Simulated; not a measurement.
Species: Er III. Configuration: [Xe] 4f12.

Calculated with a radial shooting solver on a logarithmic mesh with Libxc functionals: Dirac Kohn-Sham, PBE, spin-unpolarised, spherical densities, finite nucleus; open shells fill j = l - 1/2 first; Fermi nuclear charge, rms radius 5.2516 fm.

Energy parts (eV):
| part | energy |
|---|---|
| total | -356407.48 |
| kinetic | 393296.00 |
| electron-nucleus | -880865.92 |
| Hartree | 138753.61 |
| exchange-correlation | -7591.18 |

Orbitals (lengths in bohr, moments of r in powers of bohr):
1s1/2: occ. 2; eigenvalue (eV) -57308.19; <r^4> 8.648e-07; small-component weight 6.48e-02
2s1/2: occ. 2; eigenvalue (eV) -9634.130; <r^4> 0.0001338; small-component weight 1.45e-02
2p1/2: occ. 2; eigenvalue (eV) -9178.003; <r^4> 0.00008189; small-component weight 1.45e-02
2p3/2: occ. 4; eigenvalue (eV) -8261.143; <r^4> 0.0001118; small-component weight 1.33e-02
3s1/2: occ. 2; eigenvalue (eV) -2169.437; <r^4> 0.005077; small-component weight 4.66e-03
3p1/2: occ. 2; eigenvalue (eV) -1969.047; <r^4> 0.004556; small-component weight 4.60e-03
3p3/2: occ. 4; eigenvalue (eV) -1776.475; <r^4> 0.005744; small-component weight 4.27e-03
3d3/2: occ. 4; eigenvalue (eV) -1433.404; <r^4> 0.004039; small-component weight 4.15e-03
3d5/2: occ. 6; eigenvalue (eV) -1391.317; <r^4> 0.004338; small-component weight 4.05e-03
4s1/2: occ. 2; eigenvalue (eV) -439.2702; <r^4> 0.1240; small-component weight 1.50e-03
4p1/2: occ. 2; eigenvalue (eV) -359.1525; <r^4> 0.1393; small-component weight 1.41e-03
4p3/2: occ. 4; eigenvalue (eV) -315.8457; <r^4> 0.1763; small-component weight 1.29e-03
4d3/2: occ. 4; eigenvalue (eV) -183.9299; <r^4> 0.2460; small-component weight 1.11e-03
4d5/2: occ. 6; eigenvalue (eV) -176.0629; <r^4> 0.2658; small-component weight 1.07e-03
4f5/2: occ. 6; eigenvalue (eV) -17.9629; <r^4> 2.640; small-component weight 6.39e-04
4f7/2: occ. 6; eigenvalue (eV) -16.8784; <r^4> 3.034; small-component weight 6.22e-04
5s1/2: occ. 2; eigenvalue (eV) -66.1729; <r^4> 4.691; small-component weight 3.01e-04
5p1/2: occ. 2; eigenvalue (eV) -44.5819; <r^4> 8.084; small-component weight 2.35e-04
5p3/2: occ. 4; eigenvalue (eV) -39.1937; <r^4> 10.90; small-component weight 2.03e-04
5d3/2: occ. 0; eigenvalue (eV) -13.6820; <r^4> 84.52; small-component weight 7.79e-05
5d5/2: occ. 0; eigenvalue (eV) -13.3293; <r^4> 92.60; small-component weight 7.38e-05
6s1/2: occ. 0; eigenvalue (eV) -14.8729; <r^4> 217.1; small-component weight 4.67e-05
6p1/2: occ. 0; eigenvalue (eV) -10.7632; <r^4> 447.2; small-component weight 3.42e-05
6p3/2: occ. 0; eigenvalue (eV) -10.1055; <r^4> 550.0; small-component weight 3.18e-05

The highest occupied level is 4f7/2 at -16.878 eV. For comparison, the ionisation energy in NIST's Atomic Spectra Database is 22.70 eV (semi-empirical). In exact Kohn-Sham theory the highest level is minus the ionisation energy, but local and semilocal functionals leave it too shallow, through self-interaction and a potential that decays too fast; potentials with the right tail come closer. Summed over all electrons, <r^2> = 37.19 bohr^2, which gives a Langevin (diamagnetic) susceptibility term of -29.5 x 10^-6 cm^3/mol. The electron density at the nucleus is 8.727e+05 e/bohr^3. The density falls to 0.001 e/bohr^3 at r = 3.35 bohr.

Beside tabulated values, note that spin-unpolarised runs miss the spin-polarisation part of the exchange energy of open shells.

The run behind this took 0.22 s of wall time on one thread (processor not recorded).
